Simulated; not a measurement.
Reactions of FH3O2SeSi (`O[Si](O)(F)[SeH]`).

Isolated molecules relaxed with PBE0-D4/def2-TZVP; ΔE leaves out vibrations. CCSD(T)/CBS adds triple-zeta CCSD(T) − MP2 to the extrapolated MP2 energy (def2 sets, frozen cores). This one scheme is used for every species. Functionals use def2-TZVPP. def2 core potentials past Kr. For Se, Sn outer-core shells are correlated without core-valence functions, which leaves a few kJ/mol of doubt a bond. Scalar relativity is left out up to krypton. Each species was taken in one conformer, which may not be the lowest.

```csv
reaction,r2SCAN-D4 (kcal/mol),HF/CBS(def2) (kcal/mol)
`O[Si](O)(F)[SeH]` + `C=[CH][Al]([Cl])[Cl]` → `C=C[Si](O)(O)F` + `[Cl][Al]([Cl])[SeH]`,-13.0,-14.4
`O[Si](O)(F)[SeH]` + `OC(O)(O)O[SiH3]` → `O[Si](O)(O)[SeH]` + `OC(O)(F)O[SiH3]`,8.0,8.2
`O[Si](O)(F)[SeH]` + acetylene → `C#C[SeH]` + `O[SiH](O)F`,23.6,22.6
`O[Si](O)(F)[SeH]` + PH₃ → `P[SeH]` + `O[SiH](O)F`,10.5,8.2
`O[Si](O)(F)[SeH]` + fluoromethane → `O[Si](O)(F)CF` + H₂Se,17.2,16.6
`O[Si](O)(F)[SeH]` + `C=C(C)[SiH2]F` → `O[Si](O)(F)[SiH2]F` + `C=C(C)[SeH]`,27.7,30.0
`O[Si](O)(F)[SeH]` + `C[SiH]1[NH][AlH]1` → `[SeH][SiH]1[NH][AlH]1` + `C[Si](O)(O)F`,-7.6,-7.9
`O[Si](O)(F)[SeH]` + `[SiH3][O][SnH3]` → `O[Si](O)(F)O[SiH3]` + `[SeH][SnH3]`,-28.6,-34.5
`O[Si](O)(F)[SeH]` + `[CH3][Zn][F]` → `[F][Zn][CH2][SeH]` + `O[SiH](O)F`,28.7,24.6
`O[Si](O)(F)[SeH]` + `C=N` → `N=C[SeH]` + `O[SiH](O)F`,18.1,19.9
```

(1) Give the CCSD(T)/CBS values in the same order. (An estimate is asked.)

Largest T1 diagnostic: 0.016, for `[CH3][Zn][F]`.

Results:

(1) The calculation gave: -13.5, 9.2, 24.2, 10.0, 17.6, 28.1, -7.7, -28.9, 26.6, 20.0 kcal/mol.

Wall-clock times of runs on species here (3 to 12 atoms): PBE0-D4/def2-TZVPP single point (28 runs), 0.4 to 6.5 s each on 2 to 4 threads; PBE0-D4/def2-TZVP vibrational analysis (23 runs), 4.5 s to 4.3 min each on 2 to 4 threads, plus one NVIDIA H100 GPU for one of the runs. They ran on various AMD EPYC, Arm Neoverse and Intel Xeon processors (where recorded). Some hosts and some GPUs were shared, and the program was a development build.
